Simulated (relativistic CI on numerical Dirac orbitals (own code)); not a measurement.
**What each ingredient does to the levels of Og CXIII**

Base calculation: Dirac-Coulomb-Breit CI, separate exchange-only KLI orbitals for each configuration, model QED, unscaled Slater integrals.

Configuration list (outside the closed core 1s2): 2s2 2p2, 2s 2p3, 2p4, 2s2 2p 3s, 2s2 2p 3p, 2s2 2p 3d, 2p3 3s, 2s 2p2 3s, 2s2 2p 4s, 2p3 3p, 2s2 3s2, 2s2 2p 4p, 2p3 3d, 2s 2p2 3p, 2s2 2p 4d, 2s2 2p 4f, 2s2 3s 3p, 2s 2p2 3d, 2s2 3s 3d, 2s2 2p 5s, 2s2 3p2, 2s2 2p 5p, 2s2 2p 5d, 2s2 2p 5f, 2s2 2p 5g, 2s2 3p 3d, 2s2 3d2, 2s 2p 3s2, 2s 2p2 4s, 2s 2p 3s 3p, 2s 2p2 4p, 2s 2p2 4d, 2s 2p 3s 3d, 2s 2p2 4f, 2s 2p 3p2, 2s 2p 3p 3d. Levels of other configurations are missing.

The lowest level and the first level of each name with at least 55 % of one term (blank where a level has no safe partner in the second run):

```csv
Level,Base (eV),Shift (eV)
2s2 2p2 3P_0,0.0,0.0
2s2 2p2 3P_1,15264.6,-7.3
2s2 2p2 1D_2,15269.3,-7.4
2s2 2p2 3P_2,30725.9,+6.4
2s2 2p2 1S_0,30858.9,+7.5
2s 2p3 3D°_3,31019.7,-10.2
2s 2p3 3P°_0,31210.1,-9.6
2s 2p3 1D°_2,31238.4,-9.4
2s 2p3 3P°_1,31243.2,-9.6
2p4 3P_2,31732.2,-24.9
2p4 1S_0,31866.6,-25.6
2s2 2p 3s 3P°_1,36029.8,-6.7
2s2 2p 3s 3P°_0,36029.9,-4.2
2s2 2p 3p 3D_1,36134.6,-7.7
```

At this charge energies of transitions that change n are usually good to better than 1 %, and those within a shell (Δn = 0) to a few per cent.

Task: One thing was changed in a second run, which moved the levels as shown. Which?
A. QED terms removed
B. configuration mixing switched off
C. Breit term removed
D. non-relativistic limit

Result: B. Configuration mixing switched off. Without mixing, levels that were pushed by configurations of the same parity and J return to their single-configuration places.

LS names give the leading component of a level, which can be under half, so a name can repeat, a term be missing and a line seem to break the LS rules.

Timing: of two timed runs behind this, the shorter took 3.3 s of wall time and the longer 3.7 s, on one thread (processor not recorded).
